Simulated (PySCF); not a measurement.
Compound: C₉H₁₃F.
Numbering: `[CH2:1]=[CH:2][C@@H:3]1[CH2:4][C@@H:5]2[CH2:6][C@:7]2([CH2:8][F:9])[CH2:10]1` (hydrogens: H11, H12 on C1; H13 on C2; H14 on C3; H15, H16 on C4; H17 on C5; H18, H19 on C6; H20, H21 on C8; H22, H23 on C10)

The same species was optimised twice, with GFN2-xTB and with PBE0-D3(BJ)/def2-SVP (PySCF), and the same property calculations (PySCF, gas phase) were run on both structures.

| coordinate | GFN2-xTB | PBE0-D3(BJ)/def2-SVP | change |
| --- | --- | --- | --- |
| C1=C2 (Å) | 1.320 | 1.334 | +0.014 |
| C7–C8 (Å) | 1.503 | 1.493 | -0.010 |
| C5–C7 (Å) | 1.507 | 1.511 | +0.004 |
| C7–C10 (Å) | 1.522 | 1.526 | +0.004 |
| C4–C5 (Å) | 1.517 | 1.520 | +0.003 |
| C2–C3 (Å) | 1.493 | 1.494 | +0.001 |
| C3–C10 (Å) | 1.543 | 1.542 | -0.001 |
| C5–C6 (Å) | 1.500 | 1.499 | -0.001 |
| C8–F9 (Å) | 1.378 | 1.378 | 0.000 |
| C3–C4 (Å) | 1.544 | 1.544 | 0.000 |
| C6–C7 (Å) | 1.501 | 1.501 | 0.000 |
| C2–C3–C10 (°) | 112.6 | 114.2 | +1.6 |
| C2–C3–C4 (°) | 112.9 | 114.3 | +1.4 |
| C5–C7–C8 (°) | 122.8 | 121.4 | -1.4 |
| C4–C5–C6 (°) | 116.9 | 118.1 | +1.2 |
| C1–C2–C3 (°) | 124.6 | 125.7 | +1.1 |
| C7–C8–F9 (°) | 110.9 | 110.4 | -0.5 |
| C6–C7–C10 (°) | 116.3 | 116.7 | +0.4 |
| C8–C7–C10 (°) | 117.8 | 118.2 | +0.4 |
| C1–C2–C3–C4 (°) | -122 | -121 | +1 |
| C6–C7–C8–F9 (°) | 152 | 151 | -1 |

Rotational constants: A = 2251, B = 874.4, C = 731.2 MHz (GFN2-xTB) against A = 2222, B = 879.9, C = 733.2 MHz (PBE0-D3(BJ)/def2-SVP). Point groups within 0.08 Å: C1 and C1.

On the GFN2-xTB structure: HOMO (eV) -7.39 [PBE0/pcSseg-1]; LUMO (eV) 0.47 [PBE0/pcSseg-1]; dipole (D) 1.66 [PBE0/pcSseg-1]; GIAO shielding of C1 (ppm) 66.7 [PBE0/pcSseg-1]; GIAO shielding of C2 (ppm) 35.1 [PBE0/pcSseg-1]; GIAO shielding of C3 (ppm) 127.6 [PBE0/pcSseg-1]; GIAO shielding of C4 (ppm) 143.6 [PBE0/pcSseg-1]; GIAO shielding of C5 (ppm) 157.7 [PBE0/pcSseg-1]; GIAO shielding of C6 (ppm) 159.0 [PBE0/pcSseg-1]; GIAO shielding of C7 (ppm) 149.8 [PBE0/pcSseg-1]; GIAO shielding of C8 (ppm) 95.8 [PBE0/pcSseg-1].

**Question.** What do these properties become on the PBE0-D3(BJ)/def2-SVP structure?

**Answer.** 
```json
{"property": "HOMO (eV)", "level": "PBE0/pcSseg-1", "on GFN2-xTB": "-7.39", "on PBE0-D3(BJ)/def2-SVP": "-7.36", "change": "+0.03"}
{"property": "LUMO (eV)", "level": "PBE0/pcSseg-1", "on GFN2-xTB": "0.47", "on PBE0-D3(BJ)/def2-SVP": "0.36", "change": "-0.11"}
{"property": "dipole (D)", "level": "PBE0/pcSseg-1", "on GFN2-xTB": "1.66", "on PBE0-D3(BJ)/def2-SVP": "1.64", "change": "-0.02"}
{"property": "energy, GFN2-xTB geometry as zero (kcal/mol)", "level": "PBE0/pcSseg-1", "on GFN2-xTB": "0.0", "on PBE0-D3(BJ)/def2-SVP": "-0.8", "change": "-0.8"}
{"property": "GIAO shielding of C1 (ppm)", "level": "PBE0/pcSseg-1", "on GFN2-xTB": "66.7", "on PBE0-D3(BJ)/def2-SVP": "62.4", "change": "-4.3"}
{"property": "GIAO shielding of C2 (ppm)", "level": "PBE0/pcSseg-1", "on GFN2-xTB": "35.1", "on PBE0-D3(BJ)/def2-SVP": "33.5", "change": "-1.6"}
{"property": "GIAO shielding of C3 (ppm)", "level": "PBE0/pcSseg-1", "on GFN2-xTB": "127.6", "on PBE0-D3(BJ)/def2-SVP": "127.0", "change": "-0.6"}
{"property": "GIAO shielding of C4 (ppm)", "level": "PBE0/pcSseg-1", "on GFN2-xTB": "143.6", "on PBE0-D3(BJ)/def2-SVP": "142.6", "change": "-1.0"}
{"property": "GIAO shielding of C5 (ppm)", "level": "PBE0/pcSseg-1", "on GFN2-xTB": "157.7", "on PBE0-D3(BJ)/def2-SVP": "156.3", "change": "-1.4"}
{"property": "GIAO shielding of C6 (ppm)", "level": "PBE0/pcSseg-1", "on GFN2-xTB": "159.0", "on PBE0-D3(BJ)/def2-SVP": "156.6", "change": "-2.4"}
{"property": "GIAO shielding of C7 (ppm)", "level": "PBE0/pcSseg-1", "on GFN2-xTB": "149.8", "on PBE0-D3(BJ)/def2-SVP": "150.3", "change": "+0.5"}
{"property": "GIAO shielding of C8 (ppm)", "level": "PBE0/pcSseg-1", "on GFN2-xTB": "95.8", "on PBE0-D3(BJ)/def2-SVP": "95.2", "change": "-0.6"}
```

The heavy atoms differ by 0.049 Å rms after alignment. Among bonds between heavy atoms C1=C2 changes most (+0.014 Å). Changes are differences of the printed values. Neither structure is proved a minimum here.

Wall-clock times with 23 atoms in the input: PBE0/pcSseg-1 NMR shielding (2 runs), 51 to 53 s each; PBE0-D3(BJ)/def2-SVP geometry optimisation, 2 min. They ran on one thread (processor not recorded). This isn't a like-for-like benchmark.
